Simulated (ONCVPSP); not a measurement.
## Transferability test, ONCV potential for polonium

* Element: polonium
* Generator: ONCVPSP 4.0.1
* Type: optimised norm-conserving Vanderbilt (ONCV)
* Functional: PBE
* Relativity: scalar-relativistic
* Frozen core: [Kr] 4d10 4f14
* Valence charge: 24
* Reference configuration: 5s2 5p6 5d10 6s2 6p4
* Partial waves: 5s+6s: rc 1.35 bohr, ncon 4, nbas 7, qcut 7.2 1/bohr, 2 projectors; 5p+6p: rc 1.60 bohr, ncon 4, nbas 7, qcut 8.2 1/bohr, 3 projectors, debl 2.8 Ha; 5d: rc 1.20 bohr, ncon 4, nbas 9, qcut 7.3 1/bohr, 3 projectors, debl 3.1 Ha
* Local potential: polynomial inside 1.05 bohr (lpopt 5, dvloc0 0 Ha)
* Core correction: polynomial model core, fcfact 0.35

Energies are relative to the spin-unpolarised reference configuration 5s2 5p6 5d10 6s2 6p4; without spin polarisation the order of configurations can differ from experiment.

```json
{"valence configuration": "5s2 5p6 5d10 6s2 6p3", "charge": "+1", "ΔE all-electron (eV)": "9.210", "error AE − PS (meV)": "-4.2"}
{"valence configuration": "5s2 5p6 5d10 6s2 6p2", "charge": "+2", "ΔE all-electron (eV)": "26.205", "error AE − PS (meV)": "-13"}
{"valence configuration": "5s2 5p6 5d10 6s2 6p1", "charge": "+3", "ΔE all-electron (eV)": "51.714", "error AE − PS (meV)": "-27"}
{"valence configuration": "5s2 5p6 5d9 6s2 6p5", "charge": "0", "ΔE all-electron (eV)": "29.351", "error AE − PS (meV)": "-15"}
```

Levels in the configuration 5s2 5p6 5d10 6s2 6p3:

```tsv
level	all-electron (eV)	pseudo (eV)
5s	-180.488	-180.498
5p	-114.763	-114.769
5d	-41.769	-41.768
6s	-24.982	-24.982
6p	-12.970	-12.970
```

The ONCVPSP run behind this took 5.9 s of wall time on one thread (processor not recorded).
